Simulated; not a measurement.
Results of a calculation; reference values are marked as such.
The lawrencium ion Lr52+, configuration [Kr] 4d10 4f5. Level of theory: Dirac Kohn-Sham, exchange-only PBE, spin-unpolarised, spherical densities, finite nucleus; open shells fill j = l - 1/2 first; Fermi nuclear charge, rms radius 5.95 fm (estimated from 0.836 A^(1/3) + 0.57 fm) (a radial shooting solver on a logarithmic mesh with Libxc functionals).

Spin-orbit splittings of the eigenvalues, e(l+1/2) - e(l-1/2), with zeta = 2 splitting/(2l+1) and mean radii in bohr:

shell  occ.  splitting (eV)  zeta (eV)  <r> j=l-1/2  <r> j=l+1/2
2p        6            6834       4556      0.03732      0.04916
3p        6            1640       1093       0.1144       0.1350
3d       10           308.4      123.4       0.1156       0.1214
4p        6           505.0      336.7       0.2505       0.2839
4d       10           93.54      37.42       0.2726       0.2814
4f        5           29.02      8.292       0.2551       0.2591
5p        0           201.1      134.1       0.4561       0.5006

Time and hardware: the run behind this took 0.11 s of wall time on one thread (processor not recorded).
